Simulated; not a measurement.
Program: an electronic-structure code. Geometries: PBE0-D4/def2-TZVP. ΔE: electronic, gas phase. CCSD(T)/CBS is the MP2 limit (def2-TZVPP, def2-QZVPP) plus CCSD(T) − MP2 in def2-TZVPP, frozen cores. This one scheme is used for every species. Each species was taken in one conformer, which may not be the lowest.

Reaction (substitution at a C–C bond): `BCC(O)[SiH3]` + `O[SiH3]` → `OC([SiH3])O[SiH3]` + `BC`

`BCC(O)[SiH3]`:

Z-matrix (Å, degrees):
```
C
C 1 1.519
B 1 1.556 2 114.8
H 1 1.096 2 110.9 3 128.4
H 1 1.105 2 109.8 3 -116.4
Si 2 1.899 1 113.4 3 177.6
O 2 1.431 1 105.8 3 -61.4
H 2 1.101 1 108.0 3 56.2
H 3 1.198 1 120.6 2 160.3
H 3 1.198 1 120.4 2 -24.2
H 6 1.490 2 110.8 1 -67.8
H 6 1.491 2 109.2 1 172.6
H 6 1.486 2 109.9 1 53.2
H 7 0.961 2 109.0 1 174.0
```

`O[SiH3]`:

```xyz
6

O    -0.312    0.251    1.218
Si    0.248   -0.091   -0.294
H    -1.246    0.432    1.318
H    -0.402   -1.306   -0.859
H     1.703   -0.322   -0.146
H     0.009    1.036   -1.237
```

`OC([SiH3])O[SiH3]`:

```xyz
13

O    -0.443    1.153    1.010
C    -0.350   -0.141    0.469
Si   -1.987   -0.722   -0.323
O     0.651   -0.223   -0.519
Si    2.206    0.276   -0.228
H    -0.785    1.747    0.333
H    -0.074   -0.770    1.325
H    -1.815   -2.029   -1.004
H    -2.382    0.323   -1.307
H    -3.033   -0.830    0.726
H     3.030   -0.358   -1.284
H     2.636   -0.179    1.121
H     2.346    1.752   -0.317
```

`BC`:

Z-matrix (Å, degrees):
```
C
B 1 1.548
H 1 1.091 2 115.2
H 1 1.105 2 103.3 3 -114.8
H 1 1.091 2 115.2 3 130.4
H 2 1.199 1 120.9 3 -157.0
H 2 1.199 1 120.9 3 26.7
```

```
            species  CCSD(T)/CBS(def2) energy (Eh)
     `BCC(O)[SiH3]`                     -470.52601
          `O[SiH3]`                     -366.69042
`OC([SiH3])O[SiH3]`                     -771.37645
               `BC`                      -65.83255
```

Work out ΔE.

ΔE = (-771.37645) + (-65.83255) − (-470.52601) − (-366.69042) = 0.00743 Eh = +4.7 kcal/mol.

Largest T1 diagnostic among the species: 0.013.

In def2-TZVPP, CCSD(T) changes the Hartree–Fock value by +1.8 kcal/mol (the triples alone add −0.1 kcal/mol) and MP2 changes it by +3.1 kcal/mol. From PBE to PBE0 (25 % exact exchange), in def2-TZVPP and without D4, ΔE moves by +0.8 kcal/mol.

Wall-clock times of runs on species here (6 to 14 atoms): PBE0-D4/def2-TZVPP single point (4 runs), 1 to 4.6 s each on 2 to 4 threads; CCSD(T)/def2-QZVPP single point, 6.5 s on one NVIDIA H100 GPU, with 2 threads; PBE0-D4/def2-TZVP relaxation (4 runs), 6 to 61 s each on 2 to 4 threads; PBE0-D4/def2-TZVP vibrational analysis (2 runs), 22 to 38 s each on 2 threads; MP2/def2-QZVPP single point (3 runs), 4.3 to 54 s each on 2 to 4 threads; CCSD(T)/def2-TZVPP single point (4 runs), 5.5 s to 5.7 min each on 2 to 4 threads. The processor was Arm Neoverse V1 (where recorded). Some hosts and some GPUs were shared, and the program was a development build.
